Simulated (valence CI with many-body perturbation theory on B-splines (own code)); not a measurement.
The numbers below are computed, except where a source is named.
**Energy levels of Mt XCV**

Method: configuration interaction combined with many-body perturbation theory (CI+MBPT): five valence electrons over a frozen Dirac-Fock core [Ne], a basis of 11 s, 11 p, 10 d, 8 f, 5 g, 2 h functions for each j, with the one-electron correlation potential Σ1 (screened to all orders), the two-electron term Σ2, the three-electron term Σ3, Breit, model QED; selected single and double excitations, second order for the rest, scaled by the run's own slope (own B-spline code, finite nucleus).

No measured spectrum was set against this ion. As an estimate, large intervals hold to a few tenths of a per cent, small ones and those within an open d or f shell to about a per cent. Among the levels kept, up to 3900 cm⁻¹ of a level comes from second order outside the variational space, and about a tenth of that is noise between levels of different J, which matters for small intervals.

Levels 136 to 180 of 181, with energies above the lowest level, (3s^2 3p1/2^2 3p3/2) J=3/2. "Leading %" is the weight of the configuration and term that name the level; weights of strongly mixed levels are sums over their largest components and can fall short. In the jj column 3d3/2^4 stands for four electrons in 3d with j = 3/2.

```tsv
No.	Configuration	Term	J	E (eV)	Leading %	Second component	Leading jj
136	3s3p³3d	⁴G°	11/2	6261.3	97		3s 3p1/2 3p3/2^2 3d5/2 (97 %)
137	3s3p³3d	⁴F°	9/2	6264.4	60	29 % 3s3p³3d ²G°	3s 3p1/2 3p3/2^2 3d5/2 (96 %)
138	3s3p³3d	⁴D°	1/2	6266.2	40	21 % 3s3p³3d ²P°	3s 3p1/2 3p3/2^2 3d5/2 (89 %)
139	3s²3d³	²D	3/2	6273.8	13	10 % 3s²3d³ ⁴F	3s 3p1/2 3p3/2 3d3/2^2 (54 %)
140	3s3p²3d²	²P	1/2	6285.6	38	21 % 3s3p²3d² ⁴D	3s 3p1/2 3p3/2 3d3/2^2 (99 %)
141	3s3p³3d	⁴D°	5/2	6286.9	34	25 % 3s3p³3d ⁴P°	3s 3p1/2 3p3/2^2 3d5/2 (91 %)
142	3s3p³3d	⁴D°	3/2	6298.1	35	22 % 3s3p³3d ²D°	3s 3p1/2 3p3/2^2 3d5/2 (96 %)
143	3s3p³3d	²F°	7/2	6299.0	46	14 % 3s3p³3d ⁴D°	3s 3p1/2 3p3/2^2 3d5/2 (80 %)
144	3s3p³3d	²S°	1/2	6299.1	43	32 % 3s3p³3d ²P°	3s 3p1/2 3p3/2^2 3d5/2 (95 %)
145	3s3p³3d	⁴D°	5/2	6299.6	29	18 % 3s3p³3d ⁴P°	3s 3p1/2 3p3/2^2 3d5/2 (85 %)
146	3s3p²3d²	²F	5/2	6308.2	29	18 % 3s3p²3d² ⁴G	3s 3p1/2 3p3/2 3d3/2^2 (88 %)
147	3s3p³3d	²G°	9/2	6309.2	41	17 % 3s²3p3d² ⁴G°	3s 3p1/2 3p3/2^2 3d5/2 (58 %)
148	3s3p³3d	²P°	3/2	6309.6	45	16 % 3s3p³3d ⁴S°	3s 3p1/2 3p3/2^2 3d5/2 (80 %)
149	3s3p³3d	⁴D°	7/2	6312.7	18	12 % 3s3p³3d ²G°	3s 3p1/2 3p3/2^2 3d5/2 (72 %)
150	3s3p²3d²	²D	3/2	6312.8	15	12 % 3s3p²3d² ⁴F	3s 3p1/2 3p3/2 3d3/2^2 (81 %)
151	3s3p³3d	⁴D°	5/2	6317.2	25	12 % 3s3p³3d ²D°	3s 3p1/2 3p3/2^2 3d5/2 (72 %)
152	3s3p²3d²	²P	1/2	6317.7	31	22 % 3s3p²3d² ⁴D	3s 3p1/2 3p3/2 3d3/2^2 (90 %)
153	3s3p³3d	²D°	5/2	6334.4	39	22 % 3s3p³3d ⁴P°	3s 3p1/2 3p3/2^2 3d5/2 (93 %)
154	3s3p³3d	⁴D°	7/2	6338.7	35	23 % 3s3p³3d ²F°	3s 3p1/2 3p3/2^2 3d5/2 (89 %)
155	3s3p³3d	²F°	7/2	6341.7	39	21 % 3s3p³3d ⁴F°	3s 3p1/2 3p3/2^2 3d5/2 (90 %)
156	3s3p³3d	²P°	3/2	6341.7	22	13 % 3s3p³3d ²D°	3s 3p1/2 3p3/2^2 3d5/2 (75 %)
157	3s3p³3d	²D°	5/2	6346.6	30	23 % 3s3p³3d ²F°	3s 3p1/2 3p3/2^2 3d5/2 (82 %)
158	3s3p³3d	²S°	1/2	6351.5	19	19 % 3s3p³3d ⁴D°	3s 3p1/2 3p3/2^2 3d5/2 (66 %)
159	3s3p³3d	²P°	3/2	6364.0	22	20 % 3s3p³3d ²D°	3s 3p1/2 3p3/2^2 3d5/2 (82 %)
160	3s3p³3d	²D°	3/2	6371.5	22	10 % 3s3p³3d ²P°	3s 3p1/2 3p3/2^2 3d5/2 (78 %)
161	3s3p³3d	⁴D°	5/2	6371.8	13	12 % 3s3p³3d ²D°	3s 3p1/2 3p3/2^2 3d5/2 (72 %)
162	3s²3p3d²	⁴G°	9/2	6374.5	44	22 % 3s3p³3d ²G°	3s^2 3p3/2 3d3/2 3d5/2 (67 %)
163	3s²3p3d²	²H°	11/2	6375.2	74	23 % 3s²3p3d² ⁴G°	3s^2 3p3/2 3d3/2 3d5/2 (97 %)
164	3s²3d³	²D	3/2	6385.5	26	21 % 3s²3d³ ⁴F	3s^2 3d3/2^3 (58 %)
165	3s²3p3d²	⁴F°	7/2	6389.1	26	18 % 3s3p³3d ²F°	3s^2 3p3/2 3d3/2 3d5/2 (60 %)
166	3s²3p3d²	²G°	7/2	6391.9	39	20 % 3s²3p3d² ⁴D°	3s^2 3p3/2 3d3/2 3d5/2 (92 %)
167	3s²3p3d²	⁴D°	5/2	6397.1	26	16 % 3s²3p3d² ²F°	3s^2 3p3/2 3d3/2 3d5/2 (73 %)
168	3s²3p3d²	⁴P°	5/2	6397.9	41	16 % 3s²3p3d² ⁴D°	3s^2 3p3/2 3d3/2 3d5/2 (75 %)
169	3s²3p3d²	⁴D°	3/2	6404.0	21	19 % 3s²3p3d² ²D°	3s^2 3p3/2 3d3/2 3d5/2 (66 %)
170	3s²3p3d²	²S°	1/2	6414.2	21	20 % 3s3p³3d ²S°	3s^2 3p3/2 3d3/2 3d5/2 (58 %)
171	3s²3p3d²	²G°	7/2	6424.1	31	15 % 3s²3p3d² ²F°	3s^2 3p3/2 3d3/2 3d5/2 (76 %)
172	3s²3p3d²	²G°	9/2	6426.5	58	16 % 3s²3p3d² ²H°	3s^2 3p3/2 3d3/2 3d5/2 (83 %)
173	3s²3p3d²	⁴D°	5/2	6434.2	30	18 % 3s²3p3d² ²D°	3s^2 3p3/2 3d3/2 3d5/2 (70 %)
174	3s²3p3d²	²D°	3/2	6437.6	47	10 % 3s²3p3d² ⁴D°	3s^2 3p3/2 3d3/2 3d5/2 (86 %)
175	3s²3p3d²	⁴S°	3/2	6447.1	22	14 % 3s3p³3d ²P°	3s^2 3p3/2 3d3/2 3d5/2 (61 %)
176	3s²3p3d²	²P°	1/2	6448.2	68	20 % 3s²3p3d² ⁴D°	3s^2 3p3/2 3d3/2 3d5/2 (92 %)
177	3s²3p3d²	²F°	5/2	6452.7	62	12 % 3s²3p3d² ²D°	3s^2 3p3/2 3d3/2 3d5/2 (78 %)
178	3s3p3d³	⁴F°	3/2	6520.9	10	9 % 3p³3d² ⁴F°	3p1/2^2 3p3/2 3d3/2^2 (62 %)
179	3p³3d²	⁴F°	5/2	6554.3	12	10 % 3p³3d² ⁴G°	3p1/2^2 3p3/2 3d3/2^2 (80 %)
180	3p³3d²	⁴D°	1/2	6556.7	42	20 % 3p³3d² ²P°	3p1/2^2 3p3/2 3d3/2^2 (88 %)
```

Where two levels of one J and parity lie close, their mixing, g and order are uncertain.

The run behind this needed 2.1 min of wall time on one thread of Intel Xeon Platinum 8488C (Sapphire Rapids). The host was shared with other jobs, which can slow a run.
